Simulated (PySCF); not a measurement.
C2H3BClFO2. Atoms are numbered in the order given.

```xyz
10

B      0.7369     0.3954     0.6671
Cl     0.2289    -0.9489     1.6650
F      1.6080     1.2625     1.1491
O      0.3439     0.5647    -0.6284
C     -0.8131     0.0821    -1.2041
C     -0.6177    -0.1746    -2.6704
O     -1.8188    -0.0579    -0.5783
H     -1.5653    -0.4958    -3.1182
H      0.1506    -0.9513    -2.8054
H     -0.2502     0.7401    -3.1586
```

Geometry optimised at ωB97X-D3(BJ)/def2-SVP. One conformer was computed; it need not be the lowest.

The numbers are results of PBE0/def2-TZVP in PySCF, not measurements.

ESP charges are fitted to the potential on shells at 1.4 to 2.0 van der Waals radii. Atomic charges (e):

| atom | meta-Löwdin | Löwdin | ESP fit | Mulliken | IAO |
|---|---|---|---|---|---|
| B1 | 0.54 | -1.25 | 0.47 | 0.44 | 0.60 |
| Cl2 | -0.07 | 0.60 | -0.12 | -0.12 | -0.08 |
| F3 | -0.28 | 0.35 | -0.21 | -0.21 | -0.31 |
| O4 | -0.38 | 0.40 | -0.35 | -0.25 | -0.41 |
| C5 | 0.55 | -0.45 | 0.78 | 0.31 | (withheld) |
| C6 | -0.39 | -0.26 | -0.77 | -0.36 | (withheld) |
| O7 | -0.40 | 0.16 | -0.47 | -0.26 | (withheld) |
| H8 | 0.15 | 0.14 | 0.23 | 0.15 | (withheld) |
| H9 | 0.15 | 0.15 | 0.22 | 0.15 | (withheld) |
| H10 | 0.15 | 0.15 | 0.23 | 0.15 | (withheld) |

### Question
Complete the blanks. (An estimate is asked for; the answer gives what the named calculation found.)

### Answer

- C5, IAO: 0.56
- C6, IAO: -0.48
- O7, IAO: -0.41
- H8, IAO: 0.18
- H9, IAO: 0.18
- H10, IAO: 0.18

Computed Mayer and Wiberg (Löwdin basis) orders of the bonds:
| bond | Mayer | Wiberg |
|---|---|---|
| B1–Cl2 | 1.29 | 2.17 |
| B1–F3 | 1.24 | 2.11 |
| B1–O4 | 1.22 | 1.78 |
| O4–C5 | 1.01 | 1.44 |
| C5–C6 | 1.02 | 1.27 |
| C5–O7 | 2.11 | 2.73 |
| C6–H8 | 0.97 | 0.89 |
| C6–H9 | 0.94 | 0.88 |
| C6–H10 | 0.94 | 0.88 |
